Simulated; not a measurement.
# Energy profile

The step: CH₆AlN ([CH3][AlH][NH2]) + CH₄ → C₂H₈AlN ([CH3][Al]([CH3])[NH2]) + H₂; bonds formed: Al1–C6, H2–H5; bonds broken: Al1–H2, H5–C6 (atoms numbered as in the saddle structure below).

Al1  (-0.130, -0.413, -0.137)
H2  (1.144, -0.753, -1.304)
C3  (0.432, -1.037, 1.616)
N4  (-1.785, -0.571, -0.776)
H5  (1.022, 0.293, -1.111)
C6  (0.557, 1.564, -0.538)
H7  (-0.056, -0.464, 2.410)
H8  (1.512, -0.938, 1.748)
H9  (0.178, -2.090, 1.774)
H10  (-2.371, -1.365, -0.575)
H11  (-2.133, -0.096, -1.593)
H12  (1.365, 1.889, 0.116)
H13  (0.660, 2.053, -1.510)
H14  (-0.394, 1.928, -0.122)
(Å)

Electronic energies by CCSD(T) at an estimated basis limit (MP2 extrapolated from triple and quadruple zeta, plus CCSD(T) − MP2 in triple zeta), on PBE0-D4/def2-TZVP structures; C$_{2}$H$_{10}$AlN, closed shell; no counterpoise correction. Program: an electronic-structure code. Basis: def2-TZVPP and def2-QZVPP. Cores are frozen in the correlated methods. Extrapolation: Hartree–Fock as exp(−7.88 √X), correlation as X^−2.97.

Question: Give the profile in kJ/mol, counted from the separated reactants. (To be estimated.)

Answer: Computed:
```csv
point,kJ/mol
"separated: CH$_{6}$AlN (linked as [CH3][AlH][NH2]; Al1, H2, C3, N4, H7, H8, H9, H10, H11; singlet) + CH$_{4}$ (H5, C6, H12, H13, H14; singlet)",0.0
start structure,-6.9
saddle,164.7
end structure,21.0
"separated: C$_{2}$H$_{8}$AlN (linked as [CH3][Al]([CH3])[NH2]; Al1, C3, N4, C6, H7, H8, H9, H10, H11, H12, H13, H14; singlet) + H$_{2}$ (H2, H5; singlet)",24.5
```

No T1 diagnostic of these runs exceeds 0.011.

For scale, one of the runs: CCSD(T)/def2-TZVPP, 275 basis functions, launched by `dft run in.yaml --threads 4 --pin off --events-out ev --progress --plain --max-ram 9574MiB`. The run took 4.8 min on 4 CPU threads of an AMD EPYC (shared host), with 7.4 GiB of host memory at its peak.
